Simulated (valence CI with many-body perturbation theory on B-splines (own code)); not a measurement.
Forbidden lines of Ra48+

Level of theory: configuration interaction combined with many-body perturbation theory (CI+MBPT): four valence electrons over a frozen Dirac-Fock core [Kr], a basis of 9 s, 9 p, 10 d, 8 f, 5 g, 3 h, 1 i functions for each j, with the one-electron correlation potential Σ1 (screened to all orders), the two-electron term Σ2, the three-electron term Σ3, Breit, model QED; selected single and double excitations, second order for the rest (own B-spline code, finite nucleus).

The last digits are not significant, and no measured levels were compared; by estimate large intervals hold to a few tenths of a per cent, small ones and those within an open d or f shell to about a per cent. The list stops below the first excitations out of the core. Only levels of the ground parity were solved; by the run's estimate the other parity begins above the list, which can be wrong where configurations are misplaced.

Lines 51 to 100 of 101 in falling wavelength, among levels below 1371400 cm⁻¹, chosen from the decays that carry over 1 % of a level's rate. Wavelengths and rates use the calculated energies. Electric multipoles are in the length gauge, E1 and E2 with the static RPA response of the core. Weak lines are less certain than strong ones. Lines between different terms over intervals too small for the method are left out, as are lines whose strength nearly cancels. The highest levels of a list are the least certain. Branching is blank where the lifetime is uncertain.

Levels are named by their leading jj configuration (3d3/2^4 stands for four electrons in 3d with j = 3/2), which in mixed levels can hold well under half, so a name can repeat and another be missing. Letters in brackets count levels of one name in rising energy.

```tsv
λ vac (nm)	Upper	Lower	Type	A (s⁻¹)	Branch %
26.82	(4d3/2^2 4d5/2^2) J=2 [b]	(4d3/2^3 4d5/2) J=3	M1	5.27e+03	1.9
26.71	(4d3/2^2 4d5/2^2) J=3 [b]	(4d3/2^3 4d5/2) J=2	M1	1.62e+04	2.8
26.50	(4d3/2 4d5/2^3) J=3 [b]	(4d3/2^2 4d5/2^2) J=2 [b]	M1	2.08e+05	17.4
26.35	(4d3/2 4d5/2^3) J=5	(4d3/2^2 4d5/2^2) J=5	M1	2.74e+05	26.8
26.33	(4d3/2 4d5/2^3) J=2 [a]	(4d3/2^2 4d5/2^2) J=3 [b]	M1	4.73e+05	29.8
26.14	(4d3/2 4d5/2^3) J=3 [b]	(4d3/2^2 4d5/2^2) J=4 [b]	M1	1.60e+05	13.4
26.09	(4d3/2 4d5/2^3) J=1 [b]	(4d3/2^2 4d5/2^2) J=2 [c]	M1	4.32e+05	30.4
26.07	(4d3/2 4d5/2^3) J=6	(4d3/2^2 4d5/2^2) J=5	M1	4.59e+05	54.0
25.97	(4d3/2 4d5/2^3) J=3 [c]	(4d3/2^2 4d5/2^2) J=2 [c]	M1	3.15e+05	30.8
25.96	(4d3/2^2 4d5/2^2) J=2 [b]	(4d3/2^3 4d5/2) J=2	M1	2.29e+05	84.4
25.93	(4d3/2^2 4d5/2^2) J=3 [b]	(4d3/2^3 4d5/2) J=4	M1	4.34e+05	75.2
25.77	(4d3/2 4d5/2^3) J=3 [b]	(4d3/2^2 4d5/2^2) J=3 [b]	M1	4.62e+05	38.7
25.71	(4d3/2 4d5/2^3) J=3 [a]	(4d3/2^2 4d5/2^2) J=2 [a]	M1	1.17e+06	57.0
25.56	(4d3/2^2 4d5/2^2) J=4 [b]	(4d3/2^3 4d5/2) J=4	M1	3.42e+03	
25.54	(4d3/2 4d5/2^3) J=2 [a]	(4d3/2^2 4d5/2^2) J=1	M1	1.78e+05	11.2
25.21	(4d3/2^3 4d5/2) J=2	(4d3/2^4) J=0	E2	9.31e+02	23.5
24.94	(4d3/2 4d5/2^3) J=2 [b]	(4d3/2^2 4d5/2^2) J=2 [c]	M1	4.87e+05	48.0
24.84	(4d3/2 4d5/2^3) J=5	(4d3/2^2 4d5/2^2) J=4 [a]	M1	1.73e+05	16.9
24.47	(4d3/2 4d5/2^3) J=1 [a]	(4d3/2^2 4d5/2^2) J=0 [a]	M1	9.05e+05	36.2
24.46	(4d3/2 4d5/2^3) J=1 [a]	(4d3/2^2 4d5/2^2) J=2 [a]	M1	1.02e+06	40.6
23.65	(4d3/2^2 4d5/2^2) J=2 [c]	(4d3/2^3 4d5/2) J=3	M1	7.46e+05	74.1
23.41	(4d3/2 4d5/2^3) J=0	(4d3/2^2 4d5/2^2) J=1	M1	9.26e+05	99.2
23.40	(4d3/2 4d5/2^3) J=2 [a]	(4d3/2^2 4d5/2^2) J=3 [a]	M1	4.13e+05	26.1
23.07	(4d3/2 4d5/2^3) J=1 [b]	(4d3/2^2 4d5/2^2) J=2 [b]	M1	2.98e+04	2.1
22.98	(4d3/2^2 4d5/2^2) J=2 [c]	(4d3/2^3 4d5/2) J=2	M1	2.52e+05	25.0
22.95	(4d3/2 4d5/2^3) J=3 [b]	(4d3/2^2 4d5/2^2) J=3 [a]	M1	1.22e+05	10.2
22.71	(4d3/2 4d5/2^3) J=3 [c]	(4d3/2^2 4d5/2^2) J=4 [b]	M1	5.19e+04	5.1
22.68	(4d3/2 4d5/2^3) J=3 [b]	(4d3/2^2 4d5/2^2) J=4 [a]	M1	1.38e+05	11.6
22.61	(4d3/2^2 4d5/2^2) J=4 [c]	(4d3/2^3 4d5/2) J=3	M1	2.66e+05	97.0
22.33	(4d3/2^2 4d5/2^2) J=2 [b]	(4d3/2^3 4d5/2) J=1	M1	3.28e+04	12.1
22.22	(4d3/2 4d5/2^3) J=4 [b]	(4d3/2^2 4d5/2^2) J=3 [b]	M1	3.07e+05	28.0
22.17	(4d3/2 4d5/2^3) J=2 [b]	(4d3/2^2 4d5/2^2) J=2 [b]	M1	3.14e+04	3.1
21.95	(4d3/2 4d5/2^3) J=3 [b]	(4d3/2^2 4d5/2^2) J=2 [a]	M1	2.88e+04	2.4
21.93	(4d3/2 4d5/2^3) J=1 [b]	(4d3/2^2 4d5/2^2) J=1	M1	2.29e+05	16.1
21.65	(4d3/2 4d5/2^3) J=2 [b]	(4d3/2^2 4d5/2^2) J=3 [b]	M1	9.25e+04	9.1
21.12	(4d3/2 4d5/2^3) J=2 [b]	(4d3/2^2 4d5/2^2) J=1	M1	1.96e+05	19.4
20.85	(4d3/2 4d5/2^3) J=4 [b]	(4d3/2^2 4d5/2^2) J=5	M1	3.66e+05	33.3
20.30	(4d3/2^2 4d5/2^2) J=2 [d]	(4d3/2^3 4d5/2) J=3	M1	1.31e+04	22.8
20.30	(4d3/2^2 4d5/2^2) J=2 [d]	(4d3/2^3 4d5/2) J=3	E2	1.99e+03	3.5
20.26	(4d3/2 4d5/2^3) J=3 [c]	(4d3/2^2 4d5/2^2) J=3 [a]	M1	6.77e+04	6.6
20.10	(4d3/2 4d5/2^3) J=4 [b]	(4d3/2^2 4d5/2^2) J=3 [a]	M1	2.28e+04	2.1
19.89	(4d3/2 4d5/2^3) J=4 [b]	(4d3/2^2 4d5/2^2) J=4 [a]	M1	8.60e+04	7.8
19.81	(4d3/2^2 4d5/2^2) J=2 [d]	(4d3/2^3 4d5/2) J=2	M1	3.04e+04	52.7
19.81	(4d3/2^2 4d5/2^2) J=2 [d]	(4d3/2^3 4d5/2) J=2	E2	6.24e+02	1.1
19.63	(4d3/2 4d5/2^3) J=2 [b]	(4d3/2^2 4d5/2^2) J=3 [a]	M1	1.47e+05	14.5
19.56	(4d3/2 4d5/2^3) J=1 [b]	(4d3/2^2 4d5/2^2) J=0 [a]	M1	8.41e+04	5.9
19.55	(4d3/2 4d5/2^3) J=1 [b]	(4d3/2^2 4d5/2^2) J=2 [a]	M1	2.65e+05	18.7
17.62	(4d3/2^2 4d5/2^2) J=2 [d]	(4d3/2^3 4d5/2) J=1	M1	1.57e+03	2.7
17.49	(4d3/2^2 4d5/2^2) J=0 [b]	(4d3/2^3 4d5/2) J=2	E2	6.36e+03	2.2
15.76	(4d3/2^2 4d5/2^2) J=0 [b]	(4d3/2^3 4d5/2) J=1	M1	2.34e+05	82.2
```

Time and hardware: the calculation behind this needed 2.2 min of wall time on one thread of Arm Neoverse V1. The host was shared with other jobs.
